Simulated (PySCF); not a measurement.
## Correlation energy of Ni²²⁺ (nickel, charge +22)

[He] 2s2 2p2, high-spin 3P determinant. All numbers are calculated (PySCF 2.14, the non-relativistic Hamiltonian (point nucleus), in an uncontracted even-tempered set (15 s from 5.1 bohr⁻², ratio 2.5; 9 p from 6.6 bohr⁻², ratio 2.5; 5 d from 28 bohr⁻², ratio 2.7; 4 f from 42 bohr⁻², ratio 2.7)). Frozen: nothing; 6 electrons correlated; the 10 highest virtual orbitals of each spin left out.

| level | correlation energy (mhartree) |
| --- | --- |
| CCSD | -242.12 |
| (T) | -0.96 |
| CCSD(T) | -243.08 |

Diagnostics: T1 = 0.00057, D1 = 0.0014, largest double amplitude 0.110.

Cost of the coupled-cluster step: of the order of 27 core-seconds, for 6 correlated electrons.

Iterations:

```
CC2 = 0
CCSD nocc = (np.int64(4), np.int64(2)), nmo = (85, 85)
frozen orbitals [[85, 86, 87, 88, 89, 90, 91, 92, 93, 94], [85, 86, 87, 88, 89, 90, 91, 92, 93, 94]]
max_cycle = 100
direct = 0
conv_tol = 1e-08
conv_tol_normt = 1e-06
diis_space = 8
diis_start_cycle = 0
Init t2, MP2 energy = -0.200220718656907
Init E_corr(UCCSD) = -0.200220718656907
cycle = 1  E_corr(UCCSD) = -0.224095780630283  dE = -0.023875062  norm(t1,t2) = 0.0267722
cycle = 2  E_corr(UCCSD) = -0.233745095466485  dE = -0.00964931484  norm(t1,t2) = 0.0126088
cycle = 3  E_corr(UCCSD) = -0.24215174710316  dE = -0.00840665164  norm(t1,t2) = 0.0059404
cycle = 4  E_corr(UCCSD) = -0.2421166013931  dE = 3.51457101e-05  norm(t1,t2) = 1.65708e-05
cycle = 5  E_corr(UCCSD) = -0.242119589559075  dE = -2.98816597e-06  norm(t1,t2) = 1.82071e-06
cycle = 6  E_corr(UCCSD) = -0.242119292628001  dE = 2.96931074e-07  norm(t1,t2) = 2.09743e-07
cycle = 7  E_corr(UCCSD) = -0.242119289331328  dE = 3.29667249e-09  norm(t1,t2) = 3.21253e-09
UCCSD converged
E(UCCSD) = -1087.999491614221  E_corr = -0.2421192893313283
UCCSD(T) correction = -0.000960781292213861
```
